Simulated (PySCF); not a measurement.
The gradient vanishes at this geometry of C2H4FSi (charge -1).

```xyz
8

C     -0.2393    -0.4756     0.0179
Si     1.3972     0.0996     0.8606
F      2.5613    -0.6125    -0.2538
C     -1.3965     0.2174    -0.1498
H     -0.3050    -1.5675    -0.1844
H      1.3879     1.5421     0.2544
H     -1.4379     1.3085     0.0220
H     -2.3526    -0.2593    -0.4391
```
Charge -1, spin multiplicity 1.

Q: A frequency calculation with PBE-D3(BJ)/def2-SVPD, restricted, density fitting (PySCF) follows. What does it show?

A: Minimum. Modes (cm⁻¹): 70, 168, 302, 459, 576, 620, 725, 742, 815, 944, 1001, 1213, 1340, 1543, 1819, 2958, 2987, 3060. Grid noise in these wavenumbers is a few cm⁻¹. Another start of this set ends 4.94 kcal/mol lower at this level (C/C=[Si-]\F; Cs).
